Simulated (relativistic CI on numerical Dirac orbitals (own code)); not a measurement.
Electric-dipole lines of Cf45+

Method of calculation: Dirac-Coulomb-Breit CI, separate exchange-only KLI orbitals for each configuration, a model potential for QED, unscaled Slater integrals (own radial code, finite nucleus).

Configurations in the expansion (outside the closed core [Ar] 3d10): 4s2.4p6.4d10.4f7, 4s2.4p6.4d9.4f8, 4s2.4p6.4d10.4f6.5s, 4s2.4p5.4d10.4f8, 4s2.4p6.4d10.4f6.5p, 4s2.4p6.4d10.4f5.5s2, 4s.4p6.4d10.4f8, 4s2.4p6.4d10.4f6.6s, 4p6.4d10.4f9, 4p6.4d10.4f7.5s2. Levels of other configurations are missing.

```
λ vac (nm)                           Lower                          Upper   A (s⁻¹)  E lower (eV)  E upper (eV)
    3.1395    4s2.4p6.4d10.4f7 4D°_7/2 [1]   4s2.4p6.4d9.4f8 6D_9/2 [400]  1.21e+12         0.000       394.920
    3.1397    4s2.4p6.4d10.4f7 4D°_7/2 [1]   4s2.4p6.4d9.4f8 4F_7/2 [399]  8.43e+09         0.000       394.894
    3.1440    4s2.4p6.4d10.4f7 4D°_7/2 [1]   4s2.4p6.4d9.4f8 2G_9/2 [395]  9.20e+09         0.000       394.347
    3.1471    4s2.4p6.4d10.4f7 4D°_7/2 [1]   4s2.4p6.4d9.4f8 4F_9/2 [392]  8.52e+10         0.000       393.966
    3.1744    4s2.4p6.4d10.4f7 4D°_7/2 [1]   4s2.4p6.4d9.4f8 4F_9/2 [375]  7.11e+09         0.000       390.580
    3.1883    4s2.4p6.4d10.4f7 4D°_7/2 [1]   4s2.4p6.4d9.4f8 6F_9/2 [365]  8.79e+09         0.000       388.869
    3.2023    4s2.4p6.4d10.4f7 4D°_7/2 [1]   4s2.4p6.4d9.4f8 4H_9/2 [359]  7.89e+09         0.000       387.177
    3.2398    4s2.4p6.4d10.4f7 8S°_7/2 [2]   4s2.4p6.4d9.4f8 6D_9/2 [400]  1.41e+11        12.232       394.920
    3.2479    4s2.4p6.4d10.4f7 8S°_7/2 [2]   4s2.4p6.4d9.4f8 4F_9/2 [392]  9.93e+10        12.232       393.966
    3.2754    4s2.4p6.4d10.4f7 4D°_7/2 [1]   4s2.4p6.4d9.4f8 4F_9/2 [340]  6.22e+09         0.000       378.536
    3.2770    4s2.4p6.4d10.4f7 8S°_7/2 [2]   4s2.4p6.4d9.4f8 4F_9/2 [375]  2.34e+10        12.232       390.580
    3.2834    4s2.4p6.4d10.4f7 8S°_7/2 [2]   4s2.4p6.4d9.4f8 6F_7/2 [369]  1.14e+10        12.232       389.842
    3.2919    4s2.4p6.4d10.4f7 8S°_7/2 [2]   4s2.4p6.4d9.4f8 6F_9/2 [365]  1.50e+10        12.232       388.869
    3.2982    4s2.4p6.4d10.4f7 4D°_5/2 [3]   4s2.4p6.4d9.4f8 4F_7/2 [399]  7.41e+09        18.974       394.894
    3.2997    4s2.4p6.4d10.4f7 4H°_9/2 [4]   4s2.4p6.4d9.4f8 6D_9/2 [400]  2.71e+10        19.175       394.920
    3.3067    4s2.4p6.4d10.4f7 8S°_7/2 [2]   4s2.4p6.4d9.4f8 4H_9/2 [359]  5.66e+10        12.232       387.177
    3.3081    4s2.4p6.4d10.4f7 4H°_9/2 [4]   4s2.4p6.4d9.4f8 4F_9/2 [392]  1.78e+10        19.175       393.966
    3.3202    4s2.4p6.4d10.4f7 4D°_5/2 [3]   4s2.4p6.4d9.4f8 4H_7/2 [383]  8.98e+09        18.974       392.400
    3.3219    4s2.4p6.4d10.4f7 4H°_9/2 [4]  4s2.4p6.4d9.4f8 6G_11/2 [384]  4.09e+10        19.175       392.411
    3.3290    4s2.4p6.4d10.4f7 4H°_7/2 [6]   4s2.4p6.4d9.4f8 6D_9/2 [400]  2.25e+10        22.481       394.920
    3.3313    4s2.4p6.4d10.4f7 4D°_7/2 [1]   4s2.4p6.4d9.4f8 4F_9/2 [334]  1.03e+11         0.000       372.180
    3.3319    4s2.4p6.4d10.4f7 4H°_9/2 [4]  4s2.4p6.4d9.4f8 6G_11/2 [380]  5.60e+10        19.175       391.283
    3.3341    4s2.4p6.4d10.4f7 8S°_7/2 [2]   4s2.4p6.4d9.4f8 4G_9/2 [350]  4.61e+10        12.232       384.103
    3.3341    4s2.4p6.4d10.4f7 4H°_7/2 [6]   4s2.4p6.4d9.4f8 2G_9/2 [395]  4.62e+10        22.481       394.347
    3.3357   4s2.4p6.4d10.4f7 4H°_11/2 [7]  4s2.4p6.4d9.4f8 4H_11/2 [398]  1.76e+10        22.988       394.679
    3.3365   4s2.4p6.4d10.4f7 4K°_17/2 [5]  4s2.4p6.4d9.4f8 4L_19/2 [385]  2.48e+10        20.829       392.423
    3.3374   4s2.4p6.4d10.4f7 4H°_11/2 [7]  4s2.4p6.4d9.4f8 4H_13/2 [396]  1.72e+10        22.988       394.484
    3.3375    4s2.4p6.4d10.4f7 4H°_7/2 [6]   4s2.4p6.4d9.4f8 4F_9/2 [392]  1.63e+10        22.481       393.966
    3.3456    4s2.4p6.4d10.4f7 4D°_5/2 [3]   4s2.4p6.4d9.4f8 6F_7/2 [367]  3.73e+10        18.974       389.563
    3.3578   4s2.4p6.4d10.4f7 4K°_17/2 [5]  4s2.4p6.4d9.4f8 4L_19/2 [373]  2.17e+10        20.829       390.073
    3.3616   4s2.4p6.4d10.4f7 4H°_13/2 [8]  4s2.4p6.4d9.4f8 4I_15/2 [386]  3.25e+10        23.802       392.631
    3.3618   4s2.4p6.4d10.4f7 4H°_11/2 [7]  4s2.4p6.4d9.4f8 4H_13/2 [382]  1.29e+10        22.988       391.786
    3.3637    4s2.4p6.4d10.4f7 4H°_9/2 [4]  4s2.4p6.4d9.4f8 6F_11/2 [362]  3.57e+10        19.175       387.772
    3.3778   4s2.4p6.4d10.4f7 4G°_9/2 [10]  4s2.4p6.4d9.4f8 6G_11/2 [384]  1.35e+10        25.351       392.411
    3.3835  4s2.4p6.4d10.4f7 4K°_15/2 [11]  4s2.4p6.4d9.4f8 4I_15/2 [386]  1.35e+10        26.192       392.631
    3.3885    4s2.4p6.4d10.4f7 4H°_9/2 [4]  4s2.4p6.4d9.4f8 8D_11/2 [354]  8.67e+09        19.175       385.066
    3.3902  4s2.4p6.4d10.4f7 4H°_11/2 [12]  4s2.4p6.4d9.4f8 4H_13/2 [396]  5.15e+10        28.773       394.484
    3.4097   4s2.4p6.4d10.4f7 4D°_5/2 [13]   4s2.4p6.4d9.4f8 4H_7/2 [383]  1.54e+10        28.779       392.400
    3.4108  4s2.4p6.4d10.4f7 4K°_15/2 [11]  4s2.4p6.4d9.4f8 4K_17/2 [368]  1.02e+10        26.192       389.697
    3.4154  4s2.4p6.4d10.4f7 4H°_11/2 [12]  4s2.4p6.4d9.4f8 4H_13/2 [382]  1.20e+10        28.773       391.786
    3.4156    4s2.4p6.4d10.4f7 4H°_9/2 [4]  4s2.4p6.4d9.4f8 6G_11/2 [345]  7.93e+09        19.175       382.166
    3.4189    4s2.4p6.4d10.4f7 4D°_5/2 [3]   4s2.4p6.4d9.4f8 6P_7/2 [342]  9.16e+09        18.974       381.620
    3.4260   4s2.4p6.4d10.4f7 4K°_17/2 [5]  4s2.4p6.4d9.4f8 6K_19/2 [347]  8.90e+09        20.829       382.720
    3.4344   4s2.4p6.4d10.4f7 4H°_13/2 [8]  4s2.4p6.4d9.4f8 8G_15/2 [352]  6.72e+09        23.802       384.808
    3.4415  4s2.4p6.4d10.4f7 4H°_13/2 [15]  4s2.4p6.4d9.4f8 4I_15/2 [379]  1.10e+10        30.774       391.032
```

Terms are leading LS components. Brackets give the number of a level in order of energy, since labels repeat. The list gives strong lines, with weight on those to low levels, without lines whose two gauges differ by over a factor of 2.5, among the lowest 400 of 8893 levels, so that lines to higher ones, which can be the strongest, are missing. Levels whose partners in the same complex of configurations lie outside the list can be far off, and so can their lines. Rates are taken at the computed energies, electric ones in the length gauge.

At this charge energies of transitions that change n are usually good to better than 1 %, and those within a shell (Δn = 0) to a few per cent.

Q: From the table, what is the radiative lifetime of 4s2.4p6.4d9.4f8 6D_9/2?

A: The listed rates from this level add up to about 1.40e+12 s⁻¹, 99 % of its decay; with all channels τ = 7.04e-13 s.

LS names give the leading component of a level, which can be under half, so a name can repeat, a term be missing and a line seem to break the LS rules.

Run time: the calculation behind this took 12 s (wall time) on one thread (processor not recorded).
